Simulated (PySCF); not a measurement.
Isomers C9H9OP:

A. SMILES c12ccccc1[P@@H](=O)C(C)=C2
B. SMILES C#Cc1pc(C)oc1C1CC1
C. SMILES C[P@@]1(=O)C=Cc2ccccc21
D. SMILES C=Cc1ccc(C(C)=O)pc1
E. SMILES C=Cc1ccpcc1C(C)=O
F. SMILES C=CP(C#CC)c1ccco1

Spectrum 1. 13C{1H} NMR (computed): δ 158.3 (C), 151.3 (CH), 144.5 (CH), 128.7 (CH2), 121.0 (CH), 117.5 (CH), 116.5 (C), 79.7 (C), 6.4 (CH3).

Spectrum 2. 13C{1H} NMR (computed): δ 150.0 (C), 147.7 (C), 144.2 (CH), 139.6 (C), 138.0 (CH), 135.7 (CH), 133.0 (CH), 128.7 (CH), 16.6 (CH3).

Spectrum 3. 13C{1H} NMR (computed): δ 215.1 (C), 165.4 (CH), 160.4 (CH), 153.4 (C), 145.0 (CH), 138.7 (C), 135.4 (CH), 125.2 (CH2), 36.3 (CH3).

Spectrum 4. 13C{1H} NMR (computed): δ 148.9 (CH), 146.3 (C), 141.7 (C), 138.9 (CH), 137.2 (CH), 134.3 (CH), 133.8 (CH), 130.1 (CH), 19.4 (CH3).

Spectrum 5. 13C{1H} NMR (computed): δ 200.0 (C), 170.8 (C), 157.8 (CH), 149.6 (C), 146.4 (CH), 142.3 (CH), 136.2 (CH), 127.2 (CH2), 31.0 (CH3).

Spectrum 6. 13C{1H} NMR (computed): δ 201.8 (C), 176.5 (C), 122.1 (C), 93.1 (CH), 82.1 (C), 21.3 (CH3), 14.7 (CH), 11.6 (CH2).

- GFN2-xTB geometry
- GIAO PBE0/pcSseg-1 shieldings
- run in PySCF 2.14
- gas phase, one averaged value for each set of equivalent atoms, one conformer, no relativistic terms

References, each an isolated molecule treated in the same way: 13C (σref 186.93) against TMS. Splittings of carbon signals by F and P are missing where no couplings were computed. Shifts are as computed. Against solution values, carbons near 30 ppm lie about +3 ppm off and those near 130 ppm about +5 ppm. Of 1211 compounds with measured shifts, 218 miss one by over three times the rms of a fit or turn the order of signals round; such compounds aren't used in these exercises.

Q: Which spectrum belongs to which compound?

A: 1–F, 2–A, 3–E, 4–C, 5–D, 6–B.

- Spectrum 1 (F): 9 13C signals; δC 144.5 is an alkene CH; δC 128.7 is a terminal =CH2 carbon.
- Spectrum 2 (A): 9 13C signals; δC 150.0 is a fully substituted alkene carbon; δC 144.2 is an alkene CH.
- Spectrum 3 (E): 9 13C signals; δC 215.1 is a ketone carbonyl carbon; δC 145.0 is an alkene CH.
- Spectrum 4 (C): 9 13C signals; δC 148.9 is an alkene CH; δC 138.9 is an alkene CH.
- Spectrum 5 (D): 9 13C signals; δC 200.0 is a ketone carbonyl carbon; δC 146.4 is an alkene CH.
- Spectrum 6 (B): 8 13C signals; δC 93.1 is a terminal alkyne carbon; δC 82.1 is an alkyne carbon.

Timing: 6 timed runs behind this (PBE0/pcSseg-1 NMR shielding; inputs of 20 atoms) took 40 s to 2.6 min of wall time each (median 93 s), on one thread of various Arm Neoverse and Intel Xeon processors (where recorded). Some hosts were shared with other jobs, which can slow a run.
